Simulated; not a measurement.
A set of 12 reactions (group exchange), with CCSD(T)/CBS values in kJ/mol:

| reaction | ΔE |
| --- | --- |
| `C#[C][Ga]([F])[F]` + `C=C` → `C=[CH][Ga]([F])[F]` + `C#C` | 23.2 |
| `C=C(O)BCl` + CH₃OH → `C=C(O)CO` + `BCl` | 34.5 |
| `CB(O)[SiH3]` + `[CH3][AlH][CH3]` → `C[CH2][AlH][CH3]` + `OB[SiH3]` | 69.7 |
| `OC(O)(F)CF` + CH₄ → `CC(O)(F)CF` + H₂O | -3.4 |
| `[NH2][GeH2][SiH2]F` + `C=CCCl` → `[NH2][GeH2][Cl]` + `C=CC[SiH2]F` | -153.6 |
| `[SiH3]BCBr` + `F[CH](F)[AlH2]` → `F[CH](F)[AlH][SiH3]` + `BCBr` | -16.1 |
| `[GaH2][CH]1CO1` + `CC=C=N` → `N=C=[CH][GaH2]` + `CC1CO1` | -76.3 |
| `B[SiH2][GeH3]` + `NC=O` → `B[SiH]([GeH3])C=O` + NH₃ | 51.9 |
| `N#C[SiH2]C#N` + `CCCC#N` → `CC[SiH2]C#N` + `N#CCC#N` | 34.3 |
| `BC(=C)NCF` + `[OH][GeH3]` → `[BH2][GeH2][OH]` + `C=CNCF` | 38.2 |
| `BOB[SiH2][AlH2]` + `CCO` → `CB[SiH2][AlH2]` + `BOCO` | 115.0 |
| `O[SiH](O)S[SiH](O)F` + `F[SiH3]` → `O[SiH](F)[SiH2]F` + `O[SiH](O)S` | 107.3 |

Calculated with an electronic-structure code (gas phase, PBE0-D4/def2-TZVP geometries, no zero-point term in ΔE). CCSD(T)/CBS adds triple-zeta CCSD(T) − MP2 to the extrapolated MP2 energy (def2 sets, frozen cores). This one scheme is used for every species. Functionals use def2-TZVPP. B3LYP here is the variant with VWN-RPA as its local correlation; programs differ in this. For Br, Ga, Ge outer-core shells are correlated without core-valence functions, which leaves a few kJ/mol of doubt a bond. Scalar relativity is left out up to krypton. One conformer a species, not always the lowest. Close contacts that the SMILES don't draw, and that count in the energies: Br···B 2.29 Å in `[SiH3]BCBr`; Al···F 1.96 Å in `F[CH](F)[AlH2]`; Al···F 1.99 Å in `F[CH](F)[AlH][SiH3]`; Br···B 2.32 Å in `BCBr`.

(1) Give the mean, mean absolute and largest difference (level minus CCSD(T)/CBS, kJ/mol) for: PBE-D4, r2SCAN-D4, PBE0-D4, ωB97M-V, PBE, B3LYP, HF/def2-TZVPP, MP2/def2-TZVPP, SCS-MP2/def2-TZVPP, CCSD(T)/def2-TZVPP, HF/def2-QZVPP, HF/CBS(def2), MP2/CBS(def2), CCSD/CBS(def2). (Estimate.)

The largest T1 diagnostic in the set is 0.017, for `BOB[SiH2][AlH2]` (customary mark 0.02).

CCSD(T)/CBS is a level of theory with its own doubt, and the functionals carry their triple-zeta basis error, so these figures describe this set and don't rank the functionals.

## Answers

(1) The calculation gave: 
```tsv
level	mean	mean absolute	largest
PBE-D4	0.4	6.3	-11.9
r2SCAN-D4	1.6	5.2	14.3
PBE0-D4	0.4	5.1	13.4
ωB97M-V	1.1	4.0	10.6
PBE	0.4	7.2	-18.1
B3LYP	1.8	5.7	15.0
HF/def2-TZVPP	1.9	9.2	25.2
MP2/def2-TZVPP	1.3	4.6	-11.5
SCS-MP2/def2-TZVPP	1.3	3.8	-7.4
CCSD(T)/def2-TZVPP	0.4	2.3	6.2
HF/def2-QZVPP	2.0	9.1	24.5
HF/CBS(def2)	2.0	9.0	24.4
MP2/CBS(def2)	0.9	4.1	11.5
CCSD/CBS(def2)	-0.4	1.4	-3.5
```

Wall times of runs on species here (3 to 13 atoms): PBE-D4/def2-TZVPP single point (48 runs), 0.25 to 8 s each on 2 to 4 threads, plus one NVIDIA H100 GPU for one of the runs; B97M-V/def2-TZVPP single point (42 runs), 0.55 to 17 s each on 2 to 4 threads; MP2/def2-QZVPP single point (38 runs), 2.4 to 39 s each on 2 to 4 threads, plus one NVIDIA H100 GPU for 2 of the runs; PBE0-D4/def2-TZVP vibrational analysis (42 runs), 0.8 s to 4.4 min each on 2 to 4 threads, plus one NVIDIA H100 GPU for one of the runs. They ran on various AMD EPYC, Arm Neoverse and Intel Xeon processors (where recorded). Some hosts and some GPUs were shared, so the times are rough. The program was a development build.
